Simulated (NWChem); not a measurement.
Molecule: Al2N2H4Cl4; SMILES of its parts [NH2][Al]([Cl])[Cl].[NH2][Al]([Cl])[Cl]

```xyz
12

Al     1.3974     0.0000     0.0302
Al    -1.3974     0.0000     0.0302
N      0.0000     1.3508     0.0304
H      0.0000     1.9612    -0.7898
H      0.0000     1.9611     0.8506
Cl     2.4397     0.0000     1.8654
Cl     2.4383     0.0000    -1.8059
N      0.0000    -1.3508     0.0304
H      0.0000    -1.9612    -0.7898
H      0.0000    -1.9611     0.8506
Cl    -2.4397     0.0000     1.8654
Cl    -2.4383     0.0000    -1.8059
```
Atoms are numbered in this order, from 1.

All runs: NWChem. Pople sets run with spherical d functions. Coordinates come from a PBE0/def2-SVP optimisation. Not confirmed as a minimum by frequencies. B3LYP is NWChem's, with the RPA form of VWN correlation. Atomic charges in e: unrestrained fits to the electrostatic potential beside Mulliken populations; buried atoms are poorly determined by the fit.

For level Hartree-Fock/6-31G*:

ESP Al1: 0.77
Mulliken Al1: 1.06
ESP Al2: 0.77
Mulliken Al2: 1.06
ESP N3: -0.55
Mulliken N3: -1.19

Question: Estimate the same quantities for level B3LYP/def2-SVP.

Answer: The ESP Al1 is 0.44 and the Mulliken Al1 is 0.69. The ESP Al2 is 0.44 and the Mulliken Al2 is 0.69. The ESP N3 is -0.30 and the Mulliken N3 comes out as -0.46.
